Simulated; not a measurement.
Reactions of ClGaH₃NS, SMILES `[NH2][Ga]([SH])[Cl]`.

Calculated with an electronic-structure code (gas phase, PBE0-D4/def2-TZVP geometries, no zero-point term in ΔE). CBS: MP2 limit from def2 TZ/QZ plus the TZ coupled-cluster correction, frozen cores. This one scheme is used for every species. DFT in def2-TZVPP. def2 core potentials past Kr. For Br, Ga, Ge, Hf outer-core shells are correlated without core-valence functions, which leaves a few kJ/mol of doubt a bond. Scalar relativity is left out up to krypton. Each species was taken in one conformer, which may not be the lowest.

```tsv
reaction	CCSD(T)/CBS(def2) (kcal/mol)
`[NH2][Ga]([SH])[Cl]` + `Cl[Si]Br` → `[NH2][Ga]([Cl])[Br]` + `S[Si]Cl`	-3.2
`[NH2][Ga]([SH])[Cl]` + `C[SiH2]N(C)[SiH3]` → `[CH3][Ga]([NH2])[SH]` + `CN([SiH3])[SiH2]Cl`	2.5
`[NH2][Ga]([SH])[Cl]` + H–F → `[NH2][Ga]([F])[Cl]` + H₂S	3.4
`[NH2][Ga]([SH])[Cl]` + HCl → `[NH2][Ga]([Cl])[Cl]` + H₂S	-5.7
`[NH2][Ga]([SH])[Cl]` + H₂O → `[OH][Ga]([SH])[Cl]` + NH₃	?
`[NH2][Ga]([SH])[Cl]` + `[SiH3][O][Hf]([Cl])([Cl])[Cl]` → `[NH2][Ga]([Cl])[O][SiH3]` + `[SH][Hf]([Cl])([Cl])[Cl]`	22.3
`[NH2][Ga]([SH])[Cl]` + `C[CH2][Ge][NH2]` → `[NH2][Ga]([NH2])[SH]` + `C[CH2][Ge][Cl]`	?
`[NH2][Ga]([SH])[Cl]` + `C[SiH](O)S` → `[OH][Ga]([SH])[Cl]` + `C[SiH](N)S`	8.4
`[NH2][Ga]([SH])[Cl]` + `COCOC=O` → `C[O][Ga]([NH2])[Cl]` + `O=COCS`	9.6
`[NH2][Ga]([SH])[Cl]` + `C=C1O[Si]1(C)N` → `[NH2][Ga]([NH2])[Cl]` + `C=C1O[Si]1(C)S`	?
```

Q: Fill in the missing values. (An estimate is asked.)

A: Computed: `[NH2][Ga]([SH])[Cl]` + H₂O → `[OH][Ga]([SH])[Cl]` + NH₃: -3.0 kcal/mol; `[NH2][Ga]([SH])[Cl]` + `C[CH2][Ge][NH2]` → `[NH2][Ga]([NH2])[SH]` + `C[CH2][Ge][Cl]`: +8.0 kcal/mol; `[NH2][Ga]([SH])[Cl]` + `C=C1O[Si]1(C)N` → `[NH2][Ga]([NH2])[Cl]` + `C=C1O[Si]1(C)S`: +13.4 kcal/mol.

Largest T1 diagnostic: 0.015, for `O=COCS`.

Wall times of runs on species here (2 to 16 atoms): PBE0-D4/def2-TZVPP single point (29 runs), 0.15 to 10 s each on 2 to 4 threads, plus one NVIDIA H100 GPU for 2 of the runs; PBE0-D4/def2-TZVP vibrational analysis (24 runs), 0.8 s to 3.2 min each on 2 to 4 threads, plus one NVIDIA H100 GPU for 4 of the runs. They ran on various AMD EPYC, Arm Neoverse and Intel Xeon processors (where recorded). Some hosts and some GPUs were shared, so the times are rough. The program was a development build.
